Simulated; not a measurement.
F$_{2}$Mn (SMILES [F][Mn][F]), sextet, at a GFN2-xTB geometry (such geometries of metal compounds can be far from the true shape).

Input for the program:
Input:
```yaml
crystal:
  periodic: [false, false, false]
  atoms:
    - {symbol: Mn, position_ang: [0.00978932, 0.00026683, -0.00171777]}
    - {symbol: F, position_ang: [-0.24180904, 1.28198867, -1.09896899]}
    - {symbol: F, position_ang: [0.21461649, -1.28272985, 1.10374058]}
basis:
  gaussian:
    orbitals: STO-3G
hamiltonian:
  xc: {name: SVWN5}
magnetization: {spin_polarized: true, initial_magnetization: 5}
```

Question: Estimate the <S^2> that SVWN5/STO-3G returns for this input.

Answer: 8.770

Question: Predict the number of basis functions from SVWN5/STO-3G.

Answer: 28
